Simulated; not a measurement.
Results of a calculation; reference values are marked as such.
All-electron atom: Sg1.5+ in [Rn] 5f14 7s2 6d(up 2, down 0.5) (fractional occupations, a model configuration).

Code: a radial shooting solver on a logarithmic mesh with Libxc functionals. Model: scalar-relativistic Kohn-Sham, LDA (Slater exchange, Perdew-Wang correlation), spin-polarised, spherical densities, finite nucleus; Fermi nuclear charge, rms radius 5.97 fm (estimated from 0.836 A^(1/3) + 0.57 fm).

Energy parts (eV):
total: -1100285.59
kinetic: 1393304.52
electron-nucleus: -2875167.13
Hartree: 397763.68
exchange-correlation: -16186.67

Orbitals (lengths in bohr, moments of r in powers of bohr):
| orbital | occ. | eigenvalue (eV) | <1/r> |
|---|---|---|---|
| 1s up | 1 | -165596.7 | 163.0 |
| 1s down | 1 | -165596.7 | 163.0 |
| 2s up | 1 | -32836.57 | 38.53 |
| 2s down | 1 | -32836.54 | 38.53 |
| 2p up | 3 | -25612.01 | 29.09 |
| 2p down | 3 | -25611.97 | 29.09 |
| 3s up | 1 | -8666.534 | 13.92 |
| 3s down | 1 | -8666.520 | 13.92 |
| 3p up | 3 | -6721.254 | 11.34 |
| 3p down | 3 | -6721.240 | 11.34 |
| 3d up | 5 | -5394.572 | 10.31 |
| 3d down | 5 | -5394.549 | 10.31 |
| 4s up | 1 | -2400.282 | 6.106 |
| 4s down | 1 | -2400.254 | 6.106 |
| 4p up | 3 | -1768.985 | 5.112 |
| 4p down | 3 | -1768.957 | 5.112 |
| 4d up | 5 | -1263.776 | 4.595 |
| 4d down | 5 | -1263.745 | 4.595 |
| 4f up | 7 | -772.8338 | 4.249 |
| 4f down | 7 | -772.8046 | 4.249 |
| 5s up | 1 | -593.5578 | 2.870 |
| 5s down | 1 | -593.4970 | 2.870 |
| 5p up | 3 | -386.4382 | 2.393 |
| 5p down | 3 | -386.3813 | 2.393 |
| 5d up | 5 | -207.7550 | 2.024 |
| 5d down | 5 | -207.6894 | 2.025 |
| 5f up | 7 | -44.4515 | 1.521 |
| 5f down | 7 | -44.2702 | 1.524 |
| 6s up | 1 | -105.5805 | 1.245 |
| 6s down | 1 | -105.2386 | 1.248 |
| 6p up | 3 | -55.1879 | 0.9543 |
| 6p down | 3 | -54.5720 | 0.9579 |
| 6d up | 2 | -17.1395 | 0.6137 |
| 6d down | 0.5 | -16.3403 | 0.6113 |
| 7s up | 1 | -18.8814 | 0.4701 |
| 7s down | 1 | -18.2119 | 0.4642 |

The highest occupied level is 6d down at -16.340 eV. The electron density at the nucleus is 2.33e+07 e/bohr^3 (large components only). Spin moment in Bohr magnetons: 1.5. The spin density at the nucleus is -2.76 e/bohr^3 (1s -0.23, 2s -1.61, 3s 0.49, 4s 0.59, 5s 0.16, 6s -34.80, 7s 32.63). The density falls to 0.001 e/bohr^3 at r = 4.29 bohr. Summed over all electrons, <r^2> = 67.04 bohr^2, which gives a Langevin (diamagnetic) susceptibility term of -53.1 x 10^-6 cm^3/mol.

The run behind this took 0.37 s on one thread (processor not recorded).
